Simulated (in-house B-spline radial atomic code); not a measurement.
# Ionising Ra VIII (Ra7+) with different functionals

Computed with an all-electron radial atomic-structure program (B-spline basis): four-component Dirac-Coulomb Hamiltonian, Fermi nucleus of rms radius 5.7211 fm, spin-restricted, spherical fractional occupations for the functionals, and exact exchange of hybrids averaged over the configuration. The ionisation energy is the difference of two self-consistent energies, [Xe] 4f14 5d10 6s2 6p1 → [Xe] 4f14 5d10 6s2, without Breit or QED terms; ε is the level of the shell that loses the electron (mean over j). The electron is taken from both j subshells in proportion to 2j + 1, so the result is a j average, not the step between ground levels.

```
   method                    rung  ΔSCF (eV)  -ε(6p) (eV)
    B97-1           global hybrid      91.78        86.95
BHandHLYP           global hybrid      92.05        89.01
    B3LYP           global hybrid      92.17        87.21
  LC-wPBE  range-separated hybrid      91.95        90.34
```

(1) Among the functionals, which spreads more, the ΔSCF values or the orbital energies?

(2) How do they compare with the NIST value?

Results:

(1) The orbital energies: ΔSCF values span about 0.39 eV and the orbital energies 3.39 eV; here energy differences depend much less on the functional than eigenvalues do.

(2) NIST lists 97 eV ± 2.1 (tabulated theory, ground level to ground level). Errors run from -5.22 to -4.83 eV. The correlated functionals all miss on the same side by more than they spread, so the cause is common to them (Breit-QED terms, spin polarisation, the choice among j levels, multiplet and fine-structure energies, or a listed next ion that isn't the cheapest removal here) and closeness doesn't rank the functionals.

Time and hardware: 4 timed runs behind this took 4.5 to 16 s of wall time each, on one thread (processor not recorded).
